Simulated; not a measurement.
All-electron atom: the selenium ion Se3+ in [Ar] 3d10 4s2 4p1 (the NIST ground configuration).

Method: Dirac Kohn-Sham, BLYP, spin-unpolarised, spherical densities, finite nucleus; open shells fill j = l - 1/2 first; Fermi nuclear charge, rms radius 4.14 fm; computed with a radial shooting solver on a logarithmic mesh with Libxc functionals.

Energy parts (hartree):
part                       energy
total                 -2428.26408
kinetic                2486.68376
electron-nucleus      -5821.71623
Hartree                 994.10256
exchange-correlation    -87.33417

Orbitals (lengths in bohr, moments of r in powers of bohr; r(max) is where P^2 peaks; r(90%) holds 90 % of the orbital's charge):
orbital	occ.	eigenvalue (hartree)	<1/r>	r(max)	r(90%)
1s1/2	2	-460.8708	34.56	0.02879	0.0788
2s1/2	2	-60.39122	7.685	0.1646	0.303
2p1/2	2	-54.32874	7.652	0.1295	0.276
2p3/2	4	-52.79249	7.415	0.1327	0.281
3s1/2	2	-9.16517	2.500	0.5022	0.856
3p1/2	2	-7.09166	2.381	0.4943	0.891
3p3/2	4	-6.87510	2.324	0.5029	0.907
3d3/2	4	-3.29705	2.048	0.4502	1.04
3d5/2	6	-3.26390	2.033	0.4529	1.04
4s1/2	2	-1.81039	0.8103	1.444	2.40
4p1/2	1	-1.35117	0.7021	1.619	2.77
4p3/2	0	-1.32931	0.6907	1.644	2.81

The highest occupied level is 4p1/2 at -36.767 eV. Summed over all electrons, <r^2> = 18.48 bohr^2, which gives a Langevin (diamagnetic) susceptibility term of -14.6 x 10^-6 cm^3/mol.

Run on one thread of a shared host, so times are rough (Intel(R) Xeon(R) Platinum 8259CL CPU @ 2.50GHz): 0.16 s of CPU time, 0.16 s wall, 17 iterations on 2189 mesh points.
